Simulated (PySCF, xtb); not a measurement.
One start, two levels: Cl2K2, start arrangement: planar ring, atoms in the order K-Cl-K-Cl.

```xyz
4

K     -0.1192     1.6612    -1.5248
Cl    -2.1443     0.3890     0.5914
K      0.1192    -1.6612     1.5248
Cl     2.1443    -0.3890    -0.5914
```
Charge 0, spin multiplicity 1.

With GFN2-xTB (xtb 6.7.1) the first stationary point (minimum) lies 10.2 kcal/mol below the start; the network of the start is kept, and the end is planar, 4 bonds (2 Cl with 2 neighbours, 2 K with 2 neighbours); point group D2h.

Problem. What does B3LYP-D3(BJ)/def2-SVP, restricted, density fitting in PySCF give from the same start?

Solution. The same connectivity: the first stationary point (minimum) lies 10.8 kcal/mol below the start; the network of the start is kept, and the end is planar, 4 bonds (2 Cl with 2 neighbours, 2 K with 2 neighbours); point group D2h.
Bond lengths (Å): K1–Cl2 2.870, K1–Cl4 2.869, Cl2–K3 2.870, K3–Cl4 2.869; angles (°): Cl2–K1–Cl4 92.8, K1–Cl2–K3 87.1, Cl2–K3–Cl4 92.8, K1–Cl4–K3 87.2.  Bonds are judged by distance (1.2 times the sum of covalent radii, 1.32 for bridging hydrogen, 1.5 where pieces are held stiffly; atoms across a flat four-ring of two O, N, S or halogen bridges, and doubly bridged s-block atoms, are not joined).
